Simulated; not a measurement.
Program: an electronic-structure code. Geometries: PBE0-D4/def2-TZVP. ΔE: electronic, gas phase. CBS: MP2 limit from def2 TZ/QZ plus the TZ coupled-cluster correction, frozen cores. This one scheme is used for every species. DFT in def2-TZVPP. B3LYP here is the variant with VWN-RPA as its local correlation; programs differ in this. Each species was taken in one conformer, which may not be the lowest.

Reaction (ligand exchange at the Si–C bond): `[SiH3]CC[SiH3]` + `NBO` → `OBN[SiH3]` + `CC[SiH3]`

| level | ΔE (kJ/mol) | difference from CCSD(T)/CBS |
| --- | --- | --- |
| PBE-D4 | -44.4 | 9.9 |
| B3LYP-D4 | -53.6 | 0.7 |
| ωB97X-V | -53.4 | 0.9 |
| ωB97M-V | -52.8 | 1.5 |
| B2PLYP | -56.1 | -1.8 |
| HF/def2-TZVPP | -66.9 | -12.6 |
| MP2/def2-TZVPP | -55.4 | -1.1 |
| CCSD(T)/def2-TZVPP | -54.6 | -0.3 |
| MP2/def2-QZVPP | -55.5 | -1.2 |
| SCS-MP2/def2-QZVPP | -58.2 | -3.9 |
| CCSD(T)/CBS | -54.3 | 0 |

Largest T1 diagnostic among the species: 0.012.

In def2-TZVPP, CCSD(T) changes the Hartree–Fock value by +12.3 kJ/mol (the triples alone add +1.6 kJ/mol) and MP2 changes it by +11.4 kJ/mol. From PBE to PBE0 (25 % exact exchange), in def2-TZVPP and without D4, ΔE moves by −3.3 kJ/mol.

CCSD(T)/CBS has its own doubt, a few kJ/mol and more with outer-core shells, so smaller differences from it don't rank the levels.

Wall-clock times of runs on species here (7 to 14 atoms): PBE-D4/def2-TZVPP single point (4 runs), 1.5 to 2.5 s each on 2 to 4 threads; PBE0-D4/def2-TZVP vibrational analysis (3 runs), 62 s to 1.7 min each on 2 threads. They ran on AMD EPYC 7B13 or Intel Xeon 6975P-C (where recorded). Some hosts were shared, so the times are rough. The program was a development build.
